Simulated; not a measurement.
Consider the cleavage of the Si–Ge bond: `ClC[SiH2][GeH3]` + NH₃ → `N[SiH2]CCl` + GeH₄.

Program: an electronic-structure code. Geometries: PBE0-D4/def2-TZVP. ΔE: electronic, gas phase. CCSD(T)/CBS adds triple-zeta CCSD(T) − MP2 to the extrapolated MP2 energy (def2 sets, frozen cores). This one scheme is used for every species. DFT in def2-TZVPP. For Ge outer-core shells are correlated without core-valence functions, which leaves a few kJ/mol of doubt a bond. Scalar relativity is left out up to krypton. Each species was taken in one conformer, which may not be the lowest.

CCSD(T)/CBS gives -32.8 kJ/mol.

Problem. Another level gave -36.8 kJ/mol. Which?
A. PBE-D4/def2-TZVPP
B. HF/def2-TZVPP
C. ωB97X-V/def2-TZVPP
D. PBE0/def2-TZVPP

Solution. C. ωB97X-V -36.8, HF/def2-TZVPP -55.2, PBE0 -28.3, PBE-D4 -21.1 kJ/mol.

Largest T1 diagnostic among the species: 0.012.

From PBE to PBE0 (25 % exact exchange), in def2-TZVPP and without D4, ΔE moves by −4.8 kJ/mol. In def2-TZVPP, CCSD(T) changes the Hartree–Fock value by +21.4 kJ/mol (the triples alone add +2.6 kJ/mol) and MP2 changes it by +18.1 kJ/mol.

CCSD(T)/CBS has its own doubt, a few kJ/mol and more with outer-core shells, so smaller differences from it don't rank the levels.

Wall-clock times of runs on species here (4 to 11 atoms): PBE0-D4/def2-TZVPP single point (4 runs), 0.46 to 4.4 s each; CCSD(T)/def2-TZVPP single point (4 runs), 1.6 s to 3.8 min each. They ran on 2 to 4 threads of various AMD EPYC, Arm Neoverse and Intel Xeon processors (where recorded). Some hosts were shared, so the times are rough. The program was a development build.
